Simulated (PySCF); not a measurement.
Level of theory: PySCF 2.14.0 with PBE0-D4/def2-TZVP. Isolated molecules, 0 K electronic values unless said otherwise. Delta-SCF ions had no search for a lower state. 

Reference species (SMILES): `C=C(F)Cl` (neutral, multiplicity 1).

```json
{
  "dipole_moment": "1.23 D",
  "vertical ionisation energy (Delta-SCF)": "10.01 eV"
}
```

Changed species: `F/C=C/Cl`.

### Question
What does the change do to the dipole moment and vertical ionisation energy (Delta-SCF)?

### Answer
the dipole moment decreases by 1.07 D, to 0.16 D; the vertical ionisation energy (Delta-SCF) decreases by 0.19 eV, to 9.82 eV.
